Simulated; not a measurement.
Reactions of CH$_{6}$ClFSi$_{2}$ (`C[SiH](F)[SiH2]Cl`).

Isolated molecules relaxed with PBE0-D4/def2-TZVP; ΔE leaves out vibrations. CCSD(T)/CBS is the MP2 limit (def2-TZVPP, def2-QZVPP) plus CCSD(T) − MP2 in def2-TZVPP, frozen cores. This one scheme is used for every species. DFT in def2-TZVPP. For As outer-core shells are correlated without core-valence functions, which leaves a few kJ/mol of doubt a bond. Scalar relativity is left out up to krypton. Each species was taken in one conformer, which may not be the lowest.

```json
{"reaction": "`C[SiH](F)[SiH2]Cl` + H₂S → `C[SiH](S)[SiH2]Cl` + H–F", "B2PLYP (eV)": "0.77", "CCSD/CBS(def2) (eV)": "0.70", "ωB97M-V (eV)": "0.70", "CCSD(T)/CBS(def2) (eV)": "0.64"}
{"reaction": "`C[SiH](F)[SiH2]Cl` → `F[SiH2]Cl` + `C[SiH]`", "B2PLYP (eV)": "2.22", "CCSD/CBS(def2) (eV)": "2.27", "ωB97M-V (eV)": "2.23", "CCSD(T)/CBS(def2) (eV)": "2.31"}
{"reaction": "`C[SiH](F)[SiH2]Cl` + `BN` → `BN[SiH2]Cl` + `C[SiH2]F`", "B2PLYP (eV)": "-0.66", "CCSD/CBS(def2) (eV)": "-0.66", "ωB97M-V (eV)": "-0.65", "CCSD(T)/CBS(def2) (eV)": "-0.64"}
{"reaction": "`C[SiH](F)[SiH2]Cl` + `[SiH3]C[AsH][SiH3]` → `F[SiH]([SiH3])[SiH2]Cl` + `C[AsH]C[SiH3]`", "B2PLYP (eV)": "0.66", "CCSD/CBS(def2) (eV)": "0.67", "ωB97M-V (eV)": "0.70", "CCSD(T)/CBS(def2) (eV)": "0.67"}
{"reaction": "`C[SiH](F)[SiH2]Cl` + `O=C=NBF` → `C[SiH](F)N=C=O` + `FB[SiH2]Cl`", "B2PLYP (eV)": "0.29", "CCSD/CBS(def2) (eV)": "0.25", "ωB97M-V (eV)": "0.29", "CCSD(T)/CBS(def2) (eV)": "0.28"}
{"reaction": "`C[SiH](F)[SiH2]Cl` → `C[Si]F` + `[SiH3]Cl`", "B2PLYP (eV)": "1.82", "CCSD/CBS(def2) (eV)": "1.90", "ωB97M-V (eV)": "1.81", "CCSD(T)/CBS(def2) (eV)": "1.93"}
{"reaction": "`C[SiH](F)[SiH2]Cl` → `C[SiH2]F` + `[SiH]Cl`", "B2PLYP (eV)": "1.81", "CCSD/CBS(def2) (eV)": "1.89", "ωB97M-V (eV)": "1.82", "CCSD(T)/CBS(def2) (eV)": "1.92"}
{"reaction": "`C[SiH](F)[SiH2]Cl` + `O[SiH](F)S` → `O[SiH](F)S[SiH2]Cl` + `C[SiH2]F`", "B2PLYP (eV)": "-0.78", "CCSD/CBS(def2) (eV)": "-0.79", "ωB97M-V (eV)": "-0.83", "CCSD(T)/CBS(def2) (eV)": "-0.81"}
{"reaction": "`C[SiH](F)[SiH2]Cl` + `N[SiH](Cl)Cl` → `C[SiH](F)N[SiH](Cl)Cl` + `[SiH3]Cl`", "B2PLYP (eV)": "-0.93", "CCSD/CBS(def2) (eV)": "-0.95", "ωB97M-V (eV)": "-0.97", "CCSD(T)/CBS(def2) (eV)": "-0.94"}
{"reaction": "`C[SiH](F)[SiH2]Cl` + `[OH][AlH2]` → `C[SiH](F)[O][AlH2]` + `[SiH3]Cl`", "B2PLYP (eV)": "-1.61", "CCSD/CBS(def2) (eV)": "-1.60", "ωB97M-V (eV)": "-1.58", "CCSD(T)/CBS(def2) (eV)": "-1.56"}
```

Largest T1 diagnostic: 0.016, for `O=C=NBF`.

Wall times of runs on species here (2 to 13 atoms): PBE0-D4/def2-TZVPP single point (24 runs), 0.15 to 8 s each on 2 to 4 threads, plus one NVIDIA H100 GPU for 2 of the runs; wB97M-V/def2-TZVPP single point (24 runs), 0.55 to 20 s each on 2 to 4 threads, plus one NVIDIA H100 GPU for 2 of the runs; CCSD(T)/def2-QZVPP single point (10 runs), 0.75 s to 3.9 min each on 2 to 4 threads, plus one NVIDIA H100 GPU for 2 of the runs; PBE0-D4/def2-TZVP vibrational analysis (18 runs), 1.2 s to 3.7 min each on 2 to 4 threads. They ran on various AMD EPYC, Arm Neoverse and Intel Xeon processors (where recorded). Some hosts and some GPUs were shared, and the program was a development build.
